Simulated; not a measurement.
Ideal-gas functions of `OC(F)(F)BF` at 298.15 K and 1 bar, from a frequency run at PBE0-D4/def2-TZVP.

Molar mass 97.83 g/mol, point group Cs (symmetry number 1), electronic degeneracy 1, moments of inertia 93.146, 195.263, 198.995 u Å². Harmonic wavenumbers (cm⁻¹, unscaled): 31, 202, 259, 345, 375, 515, 558, 623, 816, 888, 1032, 1048, 1126, 1242, 1359, 1502, 2671, 3793.

Use S(trans) = R[1.5 ln M + 2.5 ln T − 1.1517]; rotational temperatures θ = 24.2544 K / I; S(rot) = R[ln(√π/σ · √(T³/θAθBθC)) + 1.5]; for each mode x = 1.438777 ν̃/T, S = R[x/(eˣ − 1) − ln(1 − e⁻ˣ)] and H = RT x/(eˣ − 1); 1 cm⁻¹ = 0.0119627 kJ/mol; R = 8.31446 J/(mol·K).

By hand: the entropy, in J/(mol·K).

Translation 166.0. Rotation: θ = 0.2604, 0.1242, 0.1219 K, giving 111.3. Vibration, mode by mode: 24.12, 8.85, 6.98, 4.97, 4.43, 2.60, 2.21, 1.72, 0.81, 0.61, 0.34, 0.32, 0.23, 0.15, 0.09, 0.05, 0.00, 0.00, in all 58.5. Electronic 0.0. Sum 335.8 J/(mol·K).

By hand: H − E and G − E in kJ/mol, counted from the electronic energy.

Zero-point energy ½ × 18385 × 0.0119627 = 110.0; thermal vibration 8.9; translation, rotation and pV give 4 RT = 9.9. H − E = 128.8 kJ/mol, and G − E = 128.8 − 298.15 × 335.8/1000 = 28.7 kJ/mol.

Vibration gives 17 % of the entropy, 24.1 J/(mol·K) of it from the mode under 150 cm⁻¹: soft modes count most, and the harmonic formula is weakest for them. The sum counts one conformer and one mirror image; others add a mixing term.

Wall times of runs on this molecule (8 atoms): PBE0-D4/def2-TZVP relaxation, 27 s; PBE0-D4/def2-TZVP vibrational analysis, 82 s. They ran on 4 threads of Arm Neoverse V2. The hosts were shared with other jobs. The program was a development build.
